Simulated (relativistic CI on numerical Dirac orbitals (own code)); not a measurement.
**Slater and spin-orbit integrals, Cn⁵⁰⁺**

Calculated at this level of theory: Dirac-Coulomb-Breit CI, KLI orbitals optimised for each configuration, model QED (radiative potential, 1s self-energy scaled to tabulated hydrogen-like ionisation energies up to Z = 110 and extrapolated), unscaled Slater integrals (own radial code, finite nucleus).

Slater integrals F^k, G^k are unscaled and averaged over j, outside the closed core [Kr] 4d10; ζ comes from projecting the Hamiltonian with its Breit term on Σ l·s of the shell.

- 4f14.5s.5p: G^1(5s,5p) = 276690, ζ(5p) = 1.492e+06 cm⁻¹; <r>(5s) = 0.4188, <r^2>(5s) = 0.1961, <r>(5p) = 0.4583, <r^2>(5p) = 0.2363 (bohr units).
- 4f14.5s.5d: G^2(5s,5d) = 192380, ζ(5d) = 151430 cm⁻¹; <r>(5s) = 0.4188, <r^2>(5s) = 0.1961, <r>(5d) = 0.4897, <r^2>(5d) = 0.2706 (bohr units).
- 4f14.5s.5f: G^3(5s,5f) = 156150, ζ(5f) = 30343 cm⁻¹; <r>(5s) = 0.4187, <r^2>(5s) = 0.1961, <r>(5f) = 0.4979, <r^2>(5f) = 0.2819 (bohr units).

Averages of the first 10 configurations, taken without configuration mixing, which lowers the lowest level and can move excited configurations by several eV; other configurations of the list can lie among them:

```json
{"Configuration": "4f14.5s2", "Parity": "even", "States": "1", "Average energy above the lowest level (eV)": "1.1"}
{"Configuration": "4f14.5s.5p", "Parity": "odd", "States": "12", "Average energy above the lowest level (eV)": "293.3"}
{"Configuration": "4f14.5s.5d", "Parity": "even", "States": "20", "Average energy above the lowest level (eV)": "587.3"}
{"Configuration": "4f14.5s.5f", "Parity": "odd", "States": "28", "Average energy above the lowest level (eV)": "821.6"}
{"Configuration": "4f14.5s.5g", "Parity": "even", "States": "36", "Average energy above the lowest level (eV)": "1026.6"}
{"Configuration": "4f14.5p.5d", "Parity": "odd", "States": "60", "Average energy above the lowest level (eV)": "885.2"}
{"Configuration": "4f13.5s2.5p", "Parity": "even", "States": "84", "Average energy above the lowest level (eV)": "693.7"}
{"Configuration": "4f14.5p2", "Parity": "even", "States": "15", "Average energy above the lowest level (eV)": "595.2"}
{"Configuration": "4f13.5p3", "Parity": "even", "States": "280", "Average energy above the lowest level (eV)": "1298.7"}
{"Configuration": "4f14.5d2", "Parity": "even", "States": "45", "Average energy above the lowest level (eV)": "1178.2"}
```

The calculation behind this needed 1.9 s of wall time on one thread of Arm Neoverse V2. The host was shared, so the time is rough.
